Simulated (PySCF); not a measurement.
C4H6NO, SMILES [N]1C(=O)CCC1 (connectivity only; charge and spin as stated), charge -1, multiplicity 1. Atoms are numbered in the order given.

```xyz
12

O      1.9752    -0.6379    -0.4569
C      0.7743    -0.3488    -0.2314
C      0.3881     1.1064     0.1938
C     -1.0467     0.9488     0.6949
C     -1.4902    -0.3540    -0.0325
N     -0.2998    -1.1194    -0.3171
H      0.4535     1.7602    -0.6947
H      1.0993     1.4939     0.9378
H     -1.0509     0.7834     1.7852
H     -1.7062     1.8089     0.4870
H     -2.0414    -0.0892    -0.9676
H     -2.2102    -0.9331     0.5785
```
Charge -1, spin multiplicity 1.

Geometry: B3LYP-D3(BJ)/def2-SVPD. The spin state was assumed, not searched. The isomer is the one that the SMILES or the coordinates give; other isomers of the formula were not compared. The values are those of a single conformer.

These are PBE/def2-SVPD (PySCF) values and carry that method's errors.

Mulliken values depend strongly on the basis, most of all with diffuse functions as here. Atomic charges (e):

| atom | meta-Löwdin | IAO | Mulliken |
|---|---|---|---|
| O1 | -0.65 | -0.65 | -0.63 |
| C2 | 0.29 | 0.34 | 0.24 |
| C3 | -0.25 | -0.34 | -0.02 |
| C4 | -0.21 | -0.28 | 0.01 |
| C5 | -0.09 | -0.14 | 0.61 |
| N6 | -0.48 | -0.53 | -0.68 |
| H7 | 0.08 | 0.11 | -0.01 |
| H8 | 0.08 | 0.12 | -0.09 |
| H9 | 0.07 | 0.11 | 0.00 |
| H10 | 0.06 | 0.10 | -0.15 |
| H11 | 0.04 | 0.07 | -0.07 |
| H12 | 0.06 | 0.09 | -0.21 |
